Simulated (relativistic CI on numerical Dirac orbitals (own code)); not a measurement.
## What each ingredient does to the levels of Bk14+

Base calculation: Dirac-Coulomb-Breit CI, orbitals from a KLI potential per configuration, model QED, unscaled Slater integrals.

Configurations in the expansion (outside the closed core [Xe] 4f14 5d10): 5f2 6s2 6p, 5f 6s2 6p2, 5f3 6s2, 5f2 6s 6p2, 5f2 6s2 6d, 5f4 6s, 5f 6s 6p3, 5f3 6s 6p, 6s2 6p2 6d, 5f 6s2 6p 6d, 5f2 6s2 6f, 6s2 6p2 7s, 6s2 6p3, 6s 6p4, 5f2 6p3, 5f 6p4, 5f 6p3 6d. Double excitations out of closed p, d and f shells are left out; levels of such configurations are missing from the list, as are those of other unlisted configurations, and high levels can miss mixing partners.

Variants: (1) P86 correlation estimate; (2) one mean potential for all configurations. Shifts of the energy above 5f 6s2 6p2 2F°_5/2, in cm⁻¹, for the lowest level and the first level of each name with at least 55 % of one term (blank where a level changes its place among those of its configuration and J or its character, or is not in the variant):

| Level | Base | Δ(1) | Δ(2) |
| --- | --- | --- | --- |
| 5f 6s2 6p2 2F°_5/2 | 0.0 | 0.0 | 0.0 |
| 5f2 6s2 6p 4I°_9/2 | 41719.5 | -3351.7 | -369.7 |
| 5f2 6s2 6p 4G°_5/2 | 56479.3 | -3276.5 | -369.2 |
| 5f2 6s2 6p 4D°_3/2 | 94693.7 | -3614.9 | -60.9 |
| 5f3 6s2 4I°_9/2 | 114928.1 | -7670.1 | +2050.6 |
| 5f3 6s2 4I°_11/2 | 126199.5 | -7756.5 | +1969.7 |
| 5f3 6s2 4F°_3/2 | 134465.1 | -7200.8 | +2152.2 |
| 5f3 6s2 4I°_13/2 | 136113.5 | -7749.1 | +1880.2 |
| 5f2 6s2 6p 2P°_1/2 | 137638.9 | -4529.7 | +373.3 |
| 5f3 6s2 4F°_5/2 | 141631.5 | -7675.6 | +1955.9 |
| 5f3 6s2 4I°_15/2 | 144171.8 | -7774.3 | +1848.3 |
| 5f3 6s2 4G°_5/2 | 145107.8 | -7555.0 | +1950.5 |
| 5f3 6s2 4G°_7/2 | 149951.4 | -7518.8 | +1899.0 |
| 5f3 6s2 4F°_9/2 | 154000.2 | -7619.2 | +1819.8 |

At this charge transitions that keep the count of f electrons are usually good to a few per cent. Terms inside the open d or f shell come out 10 to 20 % too wide with unscaled integrals. Levels and lines within the n = 5 or 6 shells can be off by up to 10 % or somewhat more, and those that change n by about 2 %, since core polarisation is missing. Levels that differ in their count of f electrons can be misplaced by several ten thousand cm⁻¹, since the correlation energy of f electrons is missing or only estimated; rates across such gaps can be off by orders of magnitude. The computed lowest level isn't the tabulated ground level, which NIST ASD gives as 5f2 6p °; for such ions that label comes from theory and may be the wrong one.

Ionisation energy from one configuration of each of the two ions, the ground ones as tabulated or assumed: base 252.944 eV; P86 correlation estimate 254.17 eV. The NIST ASD value (theoretical) is 259 ± 12 eV.

LS names give the leading component of a level, which can be under half, so a name can repeat, a term be missing and a line seem to break the LS rules.

Cost: 3 timed runs behind this needed 1.5 to 3.8 s of wall time each, on one thread of Intel Xeon Platinum 8259CL (Skylake/Cascade Lake). The hosts were shared, so the times are rough.
